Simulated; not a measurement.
Reactions of C$_{3}$H$_{7}$GaO, SMILES `C=[C](O)[GaH][CH3]`.

Calculated with an electronic-structure code (gas phase, PBE0-D4/def2-TZVP geometries, no zero-point term in ΔE). CCSD(T)/CBS adds triple-zeta CCSD(T) − MP2 to the extrapolated MP2 energy (def2 sets, frozen cores). This one scheme is used for every species. DFT in def2-TZVPP. For Ga, Se outer-core shells are correlated without core-valence functions, which leaves a few kJ/mol of doubt a bond. Scalar relativity is left out up to krypton. Each species was taken in one conformer, which may not be the lowest. Close contacts that the SMILES don't draw, and that count in the energies: Ga···O 2.39 Å in `C=C(O)[CH2][GaH2]`; Ga···O 2.18 Å in `C=C(O)[Se][GaH2]`.

| reaction | PBE-D4 (eV) | CCSD/CBS(def2) (eV) | PBE0-D4 (eV) |
| --- | --- | --- | --- |
| `C=[C](O)[GaH][CH3]` + NH₃ → `C=[C](N)[GaH][CH3]` + H₂O | -0.15 | -0.17 | -0.17 |
| `C=[C](O)[GaH][CH3]` + `C[NH][GaH2]` → `C[NH][GaH][CH3]` + `C=[C](O)[GaH2]` | 0.06 | 0.06 | 0.07 |
| `C=[C](O)[GaH][CH3]` + SiH₄ → `C=C(O)[SiH3]` + `[CH3][GaH2]` | 0.14 | 0.18 | 0.13 |
| `C=[C](O)[GaH][CH3]` + H₂ → `C=[C](O)[GaH2]` + CH₄ | -0.29 | -0.30 | -0.32 |
| `C=[C](O)[GaH][CH3]` → `C=C(O)[CH2][GaH2]` | 0.12 | 0.13 | 0.08 |
| `C=[C](O)[GaH][CH3]` → `C=[C]([GaH2])OC` | 0.77 | 0.83 | 0.78 |
| `C=[C](O)[GaH][CH3]` → `[CH3][Ga]([CH3])[CH]=O` | -0.22 | -0.20 | -0.18 |
| `C=[C](O)[GaH][CH3]` + `[GaH2][SeH]` → `C=C(O)[Se][GaH2]` + `[CH3][GaH2]` | 0.45 | 0.49 | 0.43 |
| `C=[C](O)[GaH][CH3]` + ethane → `[CH3][GaH][CH3]` + `C=C(C)O` | -0.16 | -0.17 | -0.19 |
| `C=[C](O)[GaH][CH3]` + `BCC=O` → `[BH2][GaH][CH3]` + `C=C(O)CC=O` | 0.47 | 0.48 | 0.46 |

Task: Give the CCSD(T)/CBS values in the same order. (Best estimate.)

Result: the program gave: -0.18, 0.06, 0.19, -0.26, 0.13, 0.83, -0.20, 0.47, -0.16, 0.49 eV.

Largest T1 diagnostic: 0.015, for `C[NH][GaH2]`.

Wall-clock times of runs on species here (2 to 13 atoms): PBE-D4/def2-TZVPP single point (23 runs), 0.1 to 7 s each on 2 to 4 threads, plus one NVIDIA H100 GPU for one of the runs; PBE0-D4/def2-TZVP vibrational analysis (19 runs), 0.15 s to 3.6 min each on 2 to 4 threads. They ran on various AMD EPYC, Arm Neoverse and Intel Xeon processors (where recorded). Some hosts and some GPUs were shared, so the times are rough. The program was a development build.
